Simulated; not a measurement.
Reactions of H7SSbSi2 (`[SiH3][S][SbH][SiH3]`).

Program: an electronic-structure code. Geometries: PBE0-D4/def2-TZVP. ΔE: electronic, gas phase. CCSD(T)/CBS is the MP2 limit (def2-TZVPP, def2-QZVPP) plus CCSD(T) − MP2 in def2-TZVPP, frozen cores. This one scheme is used for every species, atoms too. Functionals use def2-TZVPP. B3LYP here is the variant with VWN-RPA as its local correlation; programs differ in this. Open shells (•) are unrestricted, without spin–orbit coupling. Spin–orbit coupling would lower the free atoms: a little for S, Si. def2 core potentials past Kr. Bonds to Sb are less sure, by a few kJ/mol each and by 10 to 20 or more in all where they break to atoms, as the def2 sets lack core-valence functions. One conformer a species, not always the lowest.

| reaction | B3LYP-D4 (kJ/mol) | CCSD(T)/CBS(def2) (kJ/mol) |
| --- | --- | --- |
| `[SiH3][S][SbH][SiH3]` + H–F → `[F][SbH][SiH3]` + `[SiH3]S` | 27 | 40 |
| `[SiH3][S][SbH][SiH3]` + `COCO` → `C[O][SbH][SiH3]` + `OCS[SiH3]` | 74 | 76 |
| `[SiH3][S][SbH][SiH3]` + NH₃ → `[NH2][SbH][SiH3]` + `[SiH3]S` | 84 | 87 |
| `[SiH3][S][SbH][SiH3]` + HCl → `[SiH3][SbH][Cl]` + `[SiH3]S` | -10 | -3 |
| `[SiH3][S][SbH][SiH3]` → 7 H• + S• + Sb• + 2 Si• | 3025 | 3032 |
| `[SiH3][S][SbH][SiH3]` + H₂O → `[OH][SbH][SiH3]` + `[SiH3]S` | 64 | 71 |
| `[SiH3][S][SbH][SiH3]` + CH₃OH → `C[O][SbH][SiH3]` + `[SiH3]S` | 61 | 65 |
| `[SiH3][S][SbH][SiH3]` + H₂ → `[SiH3][SbH2]` + `[SiH3]S` | 35 | 37 |

Largest T1 diagnostic: 0.014, for `[F][SbH][SiH3]`.

Wall times of runs on species here (2 to 11 atoms): PBE0-D4/def2-TZVPP single point (16 runs), 0.05 to 6 s each; PBE0-D4/def2-TZVP vibrational analysis (15 runs), 0.15 s to 5.6 min each. They ran on 2 to 4 threads of various AMD EPYC, Arm Neoverse and Intel Xeon processors (where recorded). Some hosts were shared, so the times are rough. The program was a development build.
